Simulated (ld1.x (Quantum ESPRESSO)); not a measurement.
BP86 PAW dataset for erbium, scalar-relativistic all-electron reference.

ld1.x (Quantum ESPRESSO) 7.5 input, shortened:

```
&input
   title='Er', zed=68., rel=1, dft='BP', iswitch=3,
   config='[Xe] 4f11 5d0 6s0 6p0'
 /
 &inputp
   pseudotype=3, lpaw=.true., tm=.true., lloc=-1, rcloc=1.20,
   nlcc=.true., new_core_ps=.true., rcore=0.50,
   which_augfun='BESSEL', rmatch_augfun=0.50
 /
8
5S  1  0   2.00   0.00  1.55  1.80  0.0
6S  2  0   0.00   0.00  1.55  1.80  0.0
5P  2  1   6.00   0.00  1.80  2.05  0.0
6P  3  1   0.00   0.00  1.80  2.05  0.0
5D  3  2   0.00   0.00  1.60  2.15  0.0
5D  3  2   0.00  -0.95  1.60  2.15  0.0
4F  4  3  11.00   0.00  0.60  0.65  0.0
4F  4  3   0.00  -2.20  0.60  0.65  0.0
 &test
   configts(1)='4f11 5s2 5p6 5d0 6s0 6p0'
 /
```

All-electron outer shells of the reference configuration (BP86, scalar-relativistic, ld1.x):

```json
{"shell": "4p", "level (eV)": "-348.12", "outermost node (bohr)": "0.27", "outermost maximum (bohr)": "0.49"}
{"shell": "4d", "level (eV)": "-198.69", "outermost node (bohr)": "0.25", "outermost maximum (bohr)": "0.51"}
{"shell": "5s", "level (eV)": "-82.11", "outermost node (bohr)": "0.60", "outermost maximum (bohr)": "1.10"}
{"shell": "5p", "level (eV)": "-55.49", "outermost node (bohr)": "0.65", "outermost maximum (bohr)": "1.26"}
{"shell": "4f", "level (eV)": "-35.54", "outermost node (bohr)": "–", "outermost maximum (bohr)": "0.51"}
{"shell": "5d", "level (eV)": "-24.94", "outermost node (bohr)": "0.72", "outermost maximum (bohr)": "1.70"}
{"shell": "6s", "level (eV)": "-23.29", "outermost node (bohr)": "1.45", "outermost maximum (bohr)": "2.70"}
{"shell": "6p", "level (eV)": "-17.39", "outermost node (bohr)": "1.70", "outermost maximum (bohr)": "3.30"}
```

(1) Does the generator finish with these settings?

## Answers

(1) No. ld1.x (Quantum ESPRESSO) 7.5 stopped with "new_paw_hamiltonian: negative rho": the spherical valence density built from the smooth waves and the augmentation charge turned negative at some radius.

The calculation behind this lasted 0.19 s of wall time on one thread (processor not recorded).
